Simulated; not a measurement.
Reaction (substitution at a C–Ge bond): `[CH3][GeH]([CH3])[C]#N` + `NBN` → `CNBN` + `[CH3][GeH2][C]#N`

Isolated molecules relaxed with PBE0-D4/def2-TZVP; ΔE leaves out vibrations. CCSD(T)/CBS is the MP2 limit (def2-TZVPP, def2-QZVPP) plus CCSD(T) − MP2 in def2-TZVPP, frozen cores. DFT in def2-TZVPP. For Ge outer-core shells are correlated without core-valence functions, which leaves a few kJ/mol of doubt a bond. Scalar relativity is left out up to krypton. Each species was taken in one conformer, which may not be the lowest.

**Question.** Is it downhill or uphill in electronic energy at CCSD(T)/CBS, and by how much? (Best estimate.)

**Answer.** The calculation gave: Uphill: ΔE = +0.78 eV.

**Question.** What do these levels give: LDA (SPW92), PBE-D4, r2SCAN0-D4, PBE, revPBE, BLYP? (An estimate is asked.)

**Answer.** The program gave: LDA (SPW92) 0.66, PBE-D4 0.72, r2SCAN0-D4 0.77, PBE 0.71, revPBE 0.72, BLYP 0.69 eV.

**Question.** What do rigid-rotor, harmonic-oscillator terms from PBE0-D4/def2-TZVP frequencies (298.15 K, 1 bar) make of the CCSD(T)/CBS value? (Estimate.)

**Answer.** The program gave: ΔZPE = -0.01 eV, ΔH = +0.75 eV, ΔS = 1 J/(mol·K), ΔG = +0.75 eV.

Largest T1 diagnostic among the species: 0.012.

In def2-TZVPP, CCSD(T) changes the Hartree–Fock value by +0.09 eV (the triples alone add +0.01 eV) and MP2 changes it by +0.15 eV. At CCSD(T), def2-SVP lies −0.23 eV from the extrapolated value and def2-TZVPP −0.00 eV.

Wall-clock times of runs on species here (8 to 12 atoms): PBE-D4/def2-TZVPP single point (4 runs), 2.3 to 3.8 s each; r2SCAN0-D4/def2-TZVPP single point (4 runs), 3.3 to 7.6 s each; MP2/def2-QZVPP single point (4 runs), 16 to 48 s each; PBE0-D4/def2-TZVP vibrational analysis (4 runs), 71 s to 4.5 min each. They ran on 2 to 4 threads of Arm Neoverse V1 (where recorded). Some hosts were shared, and the program was a development build.
